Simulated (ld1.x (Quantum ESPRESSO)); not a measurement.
Cutoff test, tantalum, TM semilocal

* Element: tantalum
* Generator: ld1.x (Quantum ESPRESSO) 7.5
* Type: norm-conserving Troullier–Martins (semilocal form)
* Functional: PBE
* Relativity: scalar-relativistic
* Frozen core: [Kr] 4d10 4f14
* Valence charge: 13
* Reference configuration: 5s2 5p6 5d3 6s1 6p1
* Partial waves: 5s (bound): rc 1.85 bohr; 5d (bound): rc 2.60 bohr; 5p (bound): rc 2.10 bohr
* Local potential: the p channel
* Core correction: Bessel-smoothed model core inside 1.60 bohr

Occupied shells without a wave of their own: 6p, 6s. They enter only through the test configuration that unscreens the potential, and ld1.x also counts them in the model core charge.

The pseudo-atom Hamiltonian at the reference potential is diagonalised in spherical Bessel functions j_l(qr) that vanish at 20 bohr, with q² up to the cutoff. All-electron valence levels (Ry): 5s -5.4778, 6s -0.4709, 5d -0.3595, 5p -3.0080, 6p -0.1543.

**Question.** How do the lowest levels (Ry) of each channel move with the cutoff, and are there ghosts?

**Answer.**

```json
{"cutoff (Ry)": "8", "s #1": "-5.4081", "s #2": "-0.5504", "s #3": "-0.0386", "d #1": "-0.1621", "p #1": "-2.5425", "p #2": "-0.1172", "p #3": "0.0308", "Σ f·Δε (mRy)": "3719.2"}
{"cutoff (Ry)": "12", "s #1": "-5.4216", "s #2": "-0.6195", "s #3": "-0.0474", "d #1": "-0.2801", "p #1": "-2.8937", "p #2": "-0.1464", "p #3": "0.0238", "Σ f·Δε (mRy)": "1132.6"}
{"cutoff (Ry)": "18", "s #1": "-5.4511", "s #2": "-0.6350", "s #3": "-0.0499", "d #1": "-0.3505", "p #1": "-3.0051", "p #2": "-0.1631", "p #3": "0.0204", "Σ f·Δε (mRy)": "161.5"}
{"cutoff (Ry)": "25", "s #1": "-5.4755", "s #2": "-0.6356", "s #3": "-0.0500", "d #1": "-0.3615", "p #1": "-3.0129", "p #2": "-0.1661", "p #3": "0.0198", "Σ f·Δε (mRy)": "29.7"}
{"cutoff (Ry)": "35", "s #1": "-5.4816", "s #2": "-0.6395", "s #3": "-0.0504", "d #1": "-0.3625", "p #1": "-3.0133", "p #2": "-0.1661", "p #3": "0.0198", "Σ f·Δε (mRy)": "8.5"}
{"cutoff (Ry)": "45", "s #1": "-5.4825", "s #2": "-0.6406", "s #3": "-0.0505", "d #1": "-0.3625", "p #1": "-3.0135", "p #2": "-0.1662", "p #3": "0.0198", "Σ f·Δε (mRy)": "4.0"}
{"cutoff (Ry)": "55", "s #1": "-5.4839", "s #2": "-0.6407", "s #3": "-0.0505", "d #1": "-0.3626", "p #1": "-3.0135", "p #2": "-0.1662", "p #3": "0.0198", "Σ f·Δε (mRy)": "1.0"}
{"cutoff (Ry)": "70", "s #1": "-5.4842", "s #2": "-0.6409", "s #3": "-0.0506", "d #1": "-0.3626", "p #1": "-3.0135", "p #2": "-0.1662", "p #3": "0.0198", "Σ f·Δε (mRy)": "0.2"}
{"cutoff (Ry)": "400", "s #1": "-5.4842", "s #2": "-0.6410", "s #3": "-0.0506", "d #1": "-0.3626", "p #1": "-3.0135", "p #2": "-0.1662", "p #3": "0.0198", "Σ f·Δε (mRy)": "0.0"}
```

Result: no extra level below or beside the all-electron valence levels (s, d, p tested); the semilocal form is local in each channel, so this says nothing of the separable form that plane-wave codes build from it; 10 mRy is reached at 35 Ry and 1 mRy at 55 Ry.

The potential misses its own reference levels by up to 2.3 eV, so it is not fit for use. ld1.x takes every shell without a wave as core, so the model core holds the 6p, 6s electrons as well and exchange and correlation see them twice. This cancels in the reference configuration, but the file is broken for other ones, and its errors say nothing about a proper core correction. Its largest configuration-test error is -4042 meV.

Cost: the calculation behind this took 2 s of wall time on one thread (processor not recorded).
